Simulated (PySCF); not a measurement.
Geometry:
```tsv
atom	x (Å)	y (Å)	z (Å)
C1	-0.952	-1.128	-0.740
C2	-0.276	-0.167	-0.106
Ge3	1.678	-0.069	-0.132
C4	-1.015	0.885	0.660
F5	-0.560	2.115	0.315
F6	-0.792	0.742	1.988
H7	-0.448	-1.926	-1.294
H8	-2.049	-1.159	-0.731
H9	2.182	-1.393	-0.733
H10	2.225	0.112	1.291
H11	2.141	1.105	-1.010
H12	-2.106	0.859	0.487
```

Geometry: PBE0-D3(BJ)/def2-SVP; GIAO shifts from PySCF 2.14.0 with density-fitted response routines, gas phase, non-relativistic, averaged over equivalent atoms.

At PBE0/STO-3G (49 basis functions, 4.6 s wall time on 1 thread of an Arm Neoverse V1, shared host):
```tsv
atoms	δ (ppm)
C1	114.4
C2	110.8
C4	89.0
Ge3	-101.2
F5/F6	-104.8
H8	5.59
H7	5.55
H12	3.53
H9/H10/H11	2.14
```

Shifts are taken against calculated references (same method and geometry level): TMS for ¹³C (σref 234.69), ¹H (σref 32.60); GeMe4 for ⁷³Ge (σref 2052.28); ¹⁹F (σref 304.40) vs CFCl3.

Problem. Estimate the result of repeating the calculation with B97-2/pcSseg-1.

Solution. 
```
     atoms  δ at B97-2/pcSseg-1  change
        C1                136.9   +22.5
        C2                148.0   +37.2
        C4                120.6   +31.6
       Ge3               -227.7  -126.5
     F5/F6               -116.4   -11.6
        H8                 6.18   +0.59
        H7                 6.02   +0.47
       H12                 5.92   +2.39
H9/H10/H11                 4.26   +2.12
```

Shifts are taken against calculated references (same method and geometry level): ¹³C (σ = 183.69 ppm) and ¹H (σ = 31.38 ppm) vs TMS; GeMe4 for ⁷³Ge (σ = 1321.30 ppm); ¹⁹F (σ = 178.12 ppm) vs CFCl3.

The largest change is at Ge3 (germanium bonded to C, 3 H). Cost: 156 basis functions, 17 s wall time on 1 thread of an Arm Neoverse V1, shared host. The order of the carbon signals changes between the two levels.

Relativistic effects, spin–orbit coupling among them, are left out; they matter for Ge and for the light atoms bonded to it. Unscaled 19F shifts against computed CFCl3 carry errors that often reach 10 to 50 ppm.
